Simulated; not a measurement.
Someone proposes this structure and relaxes it. B(Me)3 (intended: SMILES CB(C)C), all coordinates scaled by 1.25.

```xyz
13

B      0.0000     0.0061     0.0079
C      1.8973    -0.1855    -0.4955
H      2.3743    -1.4364    -0.2514
H      2.6450     0.6549     0.2755
H      2.1644     0.1240    -1.7920
C     -0.6695    -0.8190     1.6701
H     -1.4476    -1.8919     1.3504
H     -1.4727     0.0227     2.3755
H      0.3069    -1.2680     2.5021
C     -1.2284     1.0105    -1.1639
H     -2.4676     1.2072    -0.6408
H     -1.3857     0.3472    -2.3441
H     -0.7162     2.2281    -1.4938
```
Charge 0, spin multiplicity 1.

What does the optimisation end at, by PBE0/def2-TZVP, restricted as run?

After 8 energy evaluations the energy has fallen by 1008.8 kJ/mol and the intended bonds are there. Against the start, all the B–C and C–H bonds have shortened, among them B1–C2 (1.97 → 1.57 Å), B1–C6 (1.97 → 1.57 Å), B1–C10 (1.97 → 1.57 Å), C2–H3 (1.36 → 1.09 Å), C2–H4 (1.36 → 1.10 Å), C2–H5 (1.36 → 1.09 Å), C6–H7 (1.36 → 1.10 Å), C6–H8 (1.36 → 1.09 Å). The end point (C1): not proven a minimum (small imaginary modes left: 16i cm⁻¹).

Final geometry:
```xyz
13

B     -0.0019     0.0043     0.0071
C      1.5030    -0.1525    -0.4090
H      1.8888    -1.1570    -0.2075
H      2.0892     0.5132     0.2415
H      1.7326     0.1204    -1.4413
C     -0.5184    -0.6426     1.3399
H     -1.1618    -1.4913     1.0654
H     -1.1686     0.0344     1.9035
H      0.2598    -1.0274     2.0026
C     -0.9869     0.8006    -0.9205
H     -1.9905     0.9533    -0.5185
H     -1.0810     0.2680    -1.8763
H     -0.5640     1.7765    -1.1870
```

Bonds are judged by distance (1.2 times the sum of covalent radii, 1.32 for bridging hydrogen, 1.5 where pieces are held stiffly; atoms across a flat four-ring of two O, N, S or halogen bridges, and doubly bridged s-block atoms, are not joined).
